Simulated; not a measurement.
Program: an electronic-structure code. Geometries: PBE0-D4/def2-TZVP. ΔE: electronic, gas phase. CBS: MP2 limit from def2 TZ/QZ plus the TZ coupled-cluster correction, frozen cores. DFT in def2-TZVPP. B3LYP here is the variant with VWN-RPA as its local correlation; programs differ in this. One conformer a species, not always the lowest. Close contacts that the SMILES don't draw, and that count in the energies: O···B 1.68 Å in `BCO`.

Consider the substitution at a C–C bond: `CC(=S)C(C)F` + `BCO` → `BCOC` + `CC(=S)CF`.

CCSD(T)/CBS gives +14.6 kcal/mol.

Another level gave +14.7 kcal/mol. Which?
A. B3LYP-D4/def2-TZVPP
B. ωB97X-V/def2-TZVPP
C. CCSD(T)/def2-TZVPP
D. HF/def2-TZVPP

C. CCSD(T)/def2-TZVPP 14.7, B3LYP-D4 11.0, HF/def2-TZVPP 3.5, ωB97X-V 12.9 kcal/mol.

Largest T1 diagnostic among the species: 0.015.

The D4 term adds +1.2 kcal/mol with B3LYP and +0.7 kcal/mol with PBE0; it sums over pairs of atoms, weighted by their polarisabilities, and B3LYP, whose exchange is more repulsive, gets the larger term. In def2-TZVPP, CCSD(T) changes the Hartree–Fock value by +11.3 kcal/mol (the triples alone add +1.6 kcal/mol) and MP2 changes it by +13.3 kcal/mol.

CCSD(T)/CBS has its own doubt, a few kJ/mol and more with outer-core shells, so smaller differences from it don't rank the levels.

Wall times of runs on species here (8 to 13 atoms): PBE0-D4/def2-TZVPP single point (4 runs), 1.6 to 3.2 s each on 2 to 4 threads, plus one NVIDIA H100 GPU for one of the runs; PBE0-D4/def2-TZVP vibrational analysis (3 runs), 49 s to 2.5 min each on 2 to 4 threads. They ran on various AMD EPYC and Arm Neoverse processors (where recorded). Some hosts and some GPUs were shared with other jobs. The program was a development build.
